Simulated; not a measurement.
Reactions of CH5FGe (`[CH3][GeH2][F]`).

Program: an electronic-structure code. Geometries: PBE0-D4/def2-TZVP. ΔE: electronic, gas phase. CBS: MP2 limit from def2 TZ/QZ plus the TZ coupled-cluster correction, frozen cores. This one scheme is used for every species. Double bonds are as drawn, so ΔE can hold a change between cis and trans. DFT in def2-TZVPP. For Ge, Se outer-core shells are correlated without core-valence functions, which leaves a few kJ/mol of doubt a bond. Scalar relativity is left out up to krypton. One conformer a species, not always the lowest.

```
                                                                              reaction  CCSD(T)/CBS(def2) (kcal/mol)
`[CH3][GeH2][F]` + `[OH][Al]([OH])[O][SiH3]` → `C[O][Al]([OH])[O][SiH3]` + `[F][GeH3]`                          25.3
                             `[CH3][GeH2][F]` + `CC(=N)S` → `C/N=C(\C)S` + `[F][GeH3]`                             ?
                       `[CH3][GeH2][F]` + `N=C[SiH3]` → `[F][GeH2]/[N]=C/[SiH3]` + CH₄                          -5.6
                                `[CH3][GeH2][F]` + `C[SeH]` → `[CH3][GeH2][Se]C` + H–F                          -0.7
```

Q: Fill in the missing values. (Best estimate.)

A: the program gave: `[CH3][GeH2][F]` + `CC(=N)S` → `C/N=C(\C)S` + `[F][GeH3]`: +17.5 kcal/mol.

Largest T1 diagnostic: 0.013, for `[F][GeH2]/[N]=C/[SiH3]`.

Wall times of runs on species here: PBE0-D4/def2-TZVP vibrational analysis (9 runs), 1.2 s to 7.1 min each. They ran on 2 threads of various AMD EPYC and Arm Neoverse processors (where recorded), plus one NVIDIA H100 GPU for one of the runs. Some shared hosts and GPUs; development build.
